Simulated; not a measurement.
No55+, 47 electrons, occupied as [Kr] 4d10 4f1. Method: non-relativistic Kohn-Sham, PBE, spin-polarised, spherical densities, point nucleus; open shells are filled with parallel spins first (spin-orbit coupling, left out, can overturn this in heavy ions); relativity is left out, which matters for an element this heavy; computed with a radial shooting solver on a logarithmic mesh with Libxc functionals.

Normalised radial functions P(r) = r R(r), r in bohr:

```
   r/bohr * 4f up, o 4f down (the largest magnitude, 2.16, reaches the edge; | marks zero, & curves that meet)
 0.001373 &
  0.00156 &
 0.001773 &
 0.002015 &
  0.00229 &
 0.002603 &
 0.002958 &
 0.003362 &
 0.003791 &
 0.004309 &
 0.004897 &
 0.005566 &
 0.006326 &
  0.00719 &
 0.008171 &
 0.009287 &
  0.01056 &
    0.012 &
  0.01363 &
   0.0155 &
  0.01761 &
  0.02002 &
  0.02275 &
  0.02586 |&
  0.02939 |&
   0.0334 |&
  0.03796 | &
  0.04315 |  &
  0.04904 |   &
  0.05574 |     &
  0.06335 |       &
    0.072 |           &
  0.08183 |               &
    0.093 |                    &
   0.1057 |                          &
   0.1201 |                                &
   0.1365 |                                       &
   0.1552 |                                             &
   0.1764 |                                                  &
   0.2005 |                                                     &
    0.226 |                                                      &
   0.2569 |                                                    &
    0.292 |                                              &
   0.3318 |                                      &
   0.3771 |                             &
   0.4286 |                    &
   0.4872 |            &
   0.5537 |      *o
   0.6293 |   &
   0.7153 | &
   0.8129 |&
   0.9239 &
     1.05 &
    1.193 &
    1.356 &
    1.542 &
```

4f up: eigenvalue -3176.8 eV, 0 radial nodes, <r> = 0.252 bohr, 90 % of the charge inside 0.373 bohr. 4f down (empty): eigenvalue -3173.4 eV, 0 radial nodes, <r> = 0.252 bohr, 90 % of the charge inside 0.373 bohr.

Time and hardware: the run behind this took 0.16 s on one thread (processor not recorded).
